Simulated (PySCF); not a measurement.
## Distorted geometries of ReO3(CN)

ReO3(CN) (singlet). PySCF 2.14.0, RKS PBE0, Re def2-SVP with ECP60, O def2-SVP, C def2-SVP, N def2-SVP; non-relativistic Hamiltonian with scalar-relativistic core potentials where named; density fitting; no spin-orbit coupling. Relaxed geometry:

```xyz
6

Re    0.0979   -0.0979    0.0979
O     1.0552    0.9146    1.0552
O    -0.9146   -1.0552    1.0552
O     1.0552   -1.0552   -0.9146
C    -1.0854    1.0854   -1.0854
N    -1.7564    1.7564   -1.7564
```

Task: Order these distorted geometries by energy above the relaxed one, lowest first.
A.
```xyz
6

Re    0.0153   -0.3128   -0.0065
O     1.1333    0.8201    1.2375
O    -0.8010   -1.0707    1.1468
O     0.9856   -0.9110   -1.1360
C    -1.1135    1.2084   -1.2457
N    -1.7679    1.8142   -1.5442
```
B.
```xyz
6

Re    0.0343   -0.1055    0.1486
O     1.0261    0.9197    1.0818
O    -0.8860   -1.0320    1.0829
O     1.0032   -1.0671   -0.9441
C    -1.0245    1.0266   -1.0906
N    -1.7013    1.8063   -1.8267
```
C.
```xyz
6

Re    0.0548   -0.1716   -0.0227
O     1.0385    0.7232    0.9366
O    -0.8131   -1.0683    1.2484
O     0.9915   -0.8729   -0.9925
C    -1.0979    1.0859   -1.0082
N    -1.7220    1.8517   -1.7098
```

Result: B (0.96 eV), C (2.06 eV), A (8.59 eV).

Task: Which forces (eV/Å) act in the one that lies 2.06 eV up?

Result: 
```
Re  -11.41   4.22  13.56
O     2.26   2.65   1.36
O     0.96   0.37  -3.15
O     9.49  -8.51 -10.58
C    -3.90   4.51  -4.21
N     2.61  -3.24   3.03
```
Forces carry noise of the integration grid, about 0.01 to 0.03 eV/Å.

Time and hardware: 4 timed runs behind this (inputs of 6 atoms) took 14 s to 1.8 min of wall time each, on 2 threads of AMD EPYC (Zen 3). The hosts were shared with other jobs.
